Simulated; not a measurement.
input.yaml

```yaml
crystal:
  periodic: [false, false, false]
  atoms:
    - { symbol: C, position_ang: [-0.3285, -2.476, 0.2238] }
    - { symbol: C, position_ang: [0.1603, -1.2653, 0.5964] }
    - { symbol: Si, position_ang: [1.7128, -1.1791, 1.5938] }
    - { symbol: O, position_ang: [-0.4559, -0.0657, 0.3569] }
    - { symbol: Si, position_ang: [-0.1843, 0.8248, -1.0215] }
    - { symbol: Si, position_ang: [-1.5382, 2.7197, -1.0735] }
    - { symbol: H, position_ang: [0.1187, -3.3872, 0.4195] }
    - { symbol: H, position_ang: [-1.2855, -2.4379, -0.3262] }
    - { symbol: H, position_ang: [1.9105, 0.1895, 2.243] }
    - { symbol: H, position_ang: [2.9106, -1.463, 0.7509] }
    - { symbol: H, position_ang: [1.6985, -2.196, 2.7131] }
    - { symbol: H, position_ang: [-0.3815, 0.0081, -2.2037] }
    - { symbol: H, position_ang: [1.1989, 1.2602, -0.9868] }
    - { symbol: H, position_ang: [-1.3517, 3.5754, 0.1428] }
    - { symbol: H, position_ang: [-1.2364, 3.5079, -2.2746] }
    - { symbol: H, position_ang: [-2.9714, 2.3621, -1.1095] }
basis:
  gaussian: { orbitals: "6-31G" }
hamiltonian:
  xc: b3lyp
  dispersion: d4
relax:
  f_tol: 0.015
  max_steps: 40
```

Run as:

```bash
$ dft run input.yaml --threads 1 --pin off --max-ram 2048MiB --backend cpu --events-out ev --progress --plain --runs-dir out
```

Hardware: 1 thread of Arm Neoverse V1, on a shared host.

Question: Roughly how long does this run take, and how much memory?

Answer: 4.6 min, with a peak of 0.23 GiB, for 36 ionic steps.
